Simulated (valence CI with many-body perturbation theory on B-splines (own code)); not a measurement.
# E1 transitions of Rn LXXI

Calculated by relativistic CI+MBPT: six valence electrons over a frozen Dirac-Fock core [Ne], radial functions for each j: 9 s, 9 p, 8 d, 6 f, 3 g, 1 h, with the one-electron correlation potential Σ1, the two-electron term Σ2, the three-electron term Σ3, Breit, model QED; selected CI, second order for the rest, scaled by the run's own slope (own B-spline code, finite nucleus).

No measured spectrum was set against this ion. As an estimate, large intervals hold to a few tenths of a per cent, small ones and those within an open d or f shell to about a per cent. Among the levels kept, up to 1100 cm⁻¹ of a level comes from second order outside the variational space, and about a tenth of that is noise between levels of different J, which matters for small intervals.

Lines 101 to 117 of 117 in falling wavelength, among levels below 9863.2 × 10³ cm⁻¹, chosen from the strongest by gf and those to the six lowest levels. Wavelengths and rates use the calculated energies. Electric multipoles are in the length gauge with retardation, E1 and E2 with the static RPA response of the core. Weak lines are less certain than strong ones. Lines between different terms over intervals too small for the method are left out, as are lines whose strength nearly cancels. The highest levels of a list are the least certain.

Levels are named by their leading jj configuration (3d3/2^4 stands for four electrons in 3d with j = 3/2), which in mixed levels can hold well under half, so a name can repeat and another be missing. Letters in brackets count levels of one name in rising energy.

| λ vac (nm) | Upper | Lower | A (s⁻¹) | S (a.u.) |
| --- | --- | --- | --- | --- |
| 1.233 | (3s^2 3p1/2 3p3/2^2 3d3/2) J=1 [a] | (3s^2 3p1/2^2 3p3/2^2) J=2 | 9.83e+11 | 2.73e-03 |
| 1.228 | (3s^2 3p1/2 3p3/2^2 3d3/2) J=3 [a] | (3s^2 3p1/2^2 3p3/2^2) J=2 | 1.64e+11 | 1.05e-03 |
| 1.197 | (3s^2 3p1/2 3p3/2^2 3d3/2) J=2 [b] | (3s^2 3p1/2^2 3p3/2^2) J=2 | 7.34e+11 | 3.11e-03 |
| 1.185 | (3s^2 3p1/2 3p3/2^2 3d3/2) J=1 [b] | (3s^2 3p1/2^2 3p3/2^2) J=0 | 3.38e+11 | 8.32e-04 |
| 1.179 | (3s^2 3p1/2 3p3/2^2 3d3/2) J=3 [b] | (3s^2 3p1/2^2 3p3/2^2) J=2 | 9.47e+12 | 5.36e-02 |
| 1.168 | (3s^2 3p1/2 3p3/2^2 3d3/2) J=1 [c] | (3s^2 3p1/2^2 3p3/2^2) J=0 | 1.36e+13 | 3.22e-02 |
| 1.167 | (3s^2 3p1/2 3p3/2^2 3d3/2) J=2 [c] | (3s^2 3p1/2^2 3p3/2^2) J=2 | 1.45e+13 | 5.68e-02 |
| 1.158 | (3s^2 3p1/2 3p3/2^2 3d3/2) J=1 [b] | (3s^2 3p1/2^2 3p3/2^2) J=2 | 1.47e+13 | 3.38e-02 |
| 1.142 | (3s^2 3p1/2 3p3/2^2 3d3/2) J=1 [c] | (3s^2 3p1/2^2 3p3/2^2) J=2 | 6.54e+12 | 1.44e-02 |
| 1.071 | (3s^2 3p1/2 3p3/2^2 3d5/2) J=1 [a] | (3s^2 3p1/2^2 3p3/2^2) J=0 | 2.52e+10 | 4.59e-05 |
| 1.068 | (3s^2 3p1/2 3p3/2^2 3d5/2) J=3 [a] | (3s^2 3p1/2^2 3p3/2^2) J=2 | 7.38e+09 | 3.10e-05 |
| 1.049 | (3s^2 3p1/2 3p3/2^2 3d5/2) J=1 [a] | (3s^2 3p1/2^2 3p3/2^2) J=2 | 2.38e+08 | 4.08e-07 |
| 1.039 | (3s^2 3p1/2 3p3/2^2 3d5/2) J=1 [b] | (3s^2 3p1/2^2 3p3/2^2) J=0 | 5.62e+09 | 9.34e-06 |
| 1.031 | (3s^2 3p1/2 3p3/2^2 3d5/2) J=2 [a] | (3s^2 3p1/2^2 3p3/2^2) J=2 | 4.27e+08 | 1.16e-06 |
| 1.024 | (3s^2 3p1/2 3p3/2^2 3d5/2) J=3 [b] | (3s^2 3p1/2^2 3p3/2^2) J=2 | 3.13e+07 | 1.16e-07 |
| 1.021 | (3s^2 3p1/2 3p3/2^2 3d5/2) J=2 [b] | (3s^2 3p1/2^2 3p3/2^2) J=2 | 8.95e+09 | 2.35e-05 |
| 1.019 | (3s^2 3p1/2 3p3/2^2 3d5/2) J=1 [b] | (3s^2 3p1/2^2 3p3/2^2) J=2 | 2.64e+11 | 4.13e-04 |

Time and hardware: the run behind this took 7 min of wall time on one thread of Intel Xeon at 2.3 GHz. The host was shared with other jobs, which can slow a run.
